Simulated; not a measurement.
Tc31+, 12 electrons, occupied as [Ne] 3s2 (the NIST ground configuration). Calculated with a radial shooting solver on a logarithmic mesh with Libxc functionals: scalar-relativistic Kohn-Sham, exchange-only LDA, spin-polarised, spherical densities, finite nucleus; Fermi nuclear charge, rms radius 4.4112 fm.

Unscreened Slater integrals over Kohn-Sham orbitals (eV). They are taken over the spin-up orbitals.

integral,value
"F0(3s,3s)",68.174
"F0(3s,2p)",89.282
"G1(3s,2p)",9.3124
"F0(3s,2s)",87.292
"G0(3s,2s)",7.4038
"F0(3s,1s)",102.09
"G0(3s,1s)",5.1780
"F0(2p,2p)",193.87
"F2(2p,2p)",92.189
"F0(2p,2s)",177.42
"G1(2p,2s)",100.71
"F0(2p,1s)",263.64
"G1(2p,1s)",49.060
"F0(2s,2s)",167.03
"F0(2s,1s)",234.80
"G0(2s,1s)",22.928
"F0(1s,1s)",747.55

Timing: the calculation behind this took 0.08 s (wall time) on one thread (processor not recorded).
